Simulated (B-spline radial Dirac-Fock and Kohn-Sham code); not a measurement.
## Scattering functions of Bk¹³⁺

System: the Bk¹³⁺ ion in the configuration [Xe] 4f14 5d10 5f2 6s2 6p2.

Level of theory: Dirac-Fock orbitals of the configuration average with a finite nucleus; an atomic code on a B-spline grid. f₀ is the Fourier transform of the spherical electron density, S the Waller-Hartree incoherent function, and s = sin θ/λ.

| s (Å⁻¹) | f₀ | S |
| --- | --- | --- |
| 0 | 84.000 | 0.000 |
| 0.05 | 83.574 | 0.408 |
| 0.1 | 82.329 | 1.561 |
| 0.15 | 80.361 | 3.275 |
| 0.2 | 77.812 | 5.319 |
| 0.25 | 74.846 | 7.485 |
| 0.3 | 71.629 | 9.633 |
| 0.35 | 68.312 | 11.693 |
| 0.4 | 65.014 | 13.649 |
| 0.45 | 61.820 | 15.514 |
| 0.5 | 58.787 | 17.309 |
| 0.6 | 53.290 | 20.749 |
| 0.7 | 48.554 | 24.025 |
| 0.8 | 44.483 | 27.136 |
| 0.9 | 40.961 | 30.074 |
| 1 | 37.882 | 32.833 |
| 1.1 | 35.157 | 35.396 |
| 1.2 | 32.713 | 37.741 |
| 1.4 | 28.453 | 41.770 |
| 1.6 | 24.836 | 45.100 |
| 1.8 | 21.791 | 48.004 |
| 2 | 19.310 | 50.647 |
| 2.5 | 15.256 | 56.488 |
| 3 | 13.033 | 61.321 |
| 3.5 | 11.343 | 65.064 |
| 4 | 9.748 | 67.876 |
| 5 | 7.107 | 71.806 |
| 6 | 5.574 | 74.520 |

f₀ starts at the number of electrons, 84, and has fallen to half at s ≈ 0.87 Å⁻¹. The sum of ⟨r²⟩ over the electrons is 23.29 bohr².

Values without a named source are computed, but for edge energies of neutral atoms, which are taken from tables.
